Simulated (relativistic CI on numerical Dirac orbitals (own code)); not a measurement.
**One change at a time: Rg³⁴⁺**

Base calculation: Dirac-Coulomb-Breit CI, KLI orbitals optimised for each configuration, model QED, unscaled Slater integrals.

Configurations in the expansion (outside the closed core [Kr] 4d10 4f14): 5s2 5p6 5d9, 5s2 5p6 5d8 5f, 5s2 5p5 5d10, 5s2 5p6 5d8 6s, 5s2 5p6 5d8 5g, 5s2 5p5 5d9 5f, 5s 5p6 5d10, 5s2 5p6 5d7 5f 6s, 5s2 5p6 5d8 6p, 5s2 5p5 5d9 5g, 5s 5p6 5d9 5f, 5s2 5p6 5d7 6s 6p, 5s2 5p6 5d8 6d, 5s2 5p5 5d9 6s, 5s2 5p6 5d7 6s2, 5s2 5p6 5d6 5f 6s2, 5s2 5p6 5d6 5g 6s2, 5s2 5p5 5d7 5f 6s2. Double excitations out of closed p, d and f shells are left out; levels of such configurations are missing from the list, as are those of other unlisted configurations, and high levels can miss mixing partners.

The lowest level and the first level of each name with at least 55 % of one term (blank where a level has no safe partner in the second run):

```
                  Level  Base (cm⁻¹)  Shift (cm⁻¹)
     5s2 5p6 5d9 2D_5/2            0             0
     5s2 5p6 5d9 2D_3/2       285280         -2196
5s2 5p6 5d8 5f 4I°_15/2      1652419         -8510
5s2 5p6 5d8 5f 4H°_13/2      1666686         -9197
 5s2 5p6 5d8 5f 4F°_3/2      1840468        -11276
5s2 5p6 5d8 5f 4I°_11/2      1873209         -9488
5s2 5p6 5d8 5f 2K°_13/2      1890234         -8861
  5s2 5p6 5d8 6s 4F_9/2      1890305        -11186
  5s2 5p6 5d8 6s 2F_7/2      1909462        -10400
5s2 5p6 5d8 5f 2K°_15/2      1958150         -8584
```

At this charge energies of transitions that change n are usually good to better than 1 %, and those within a shell (Δn = 0) to a few per cent.

Q: One thing was changed in a second run, which moved the levels as shown. Which?
A. QED terms removed
B. valence Slater integrals scaled by 0.9
C. Breit term removed
D. configuration mixing switched off

A: D. Configuration mixing switched off. Without mixing, levels that were pushed by configurations of the same parity and J return to their single-configuration places.

LS names give the leading component of a level, which can be under half, so a name can repeat, a term be missing and a line seem to break the LS rules.

Time and hardware: two timed runs behind this took 4.6 s of wall time each, on one thread of Arm Neoverse N1. The hosts were shared, so the times are rough.
